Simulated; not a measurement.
CH3AlCl, SMILES `[CH3][Al-][Cl]` (charge -1, multiplicity 1).

Cartesian coordinates (Å):
```xyz
6

C     -0.6512    -0.0130    -0.0246
Al     1.0158    -1.1433    -0.3284
Cl     2.5291     0.4972     0.2370
H     -0.6320     0.8762    -0.6712
H     -1.5780    -0.5652    -0.2263
H     -0.6838     0.3482     1.0136
```
Charge -1, spin multiplicity 1.

Problem. Give the natural occupations of the active orbitals, the CASSCF energy and the corrected energy for frozen-core SC-NEVPT2@CASSCF(2e,2o)/aug-cc-pVTZ // PBE0-D3(BJ)/def2-TZVPD.

Solution. 
The natural occupations comes out as 1.89, 0.11 and the CASSCF energy is -741.1665 Ha. The corrected energy is -741.6112 Ha.
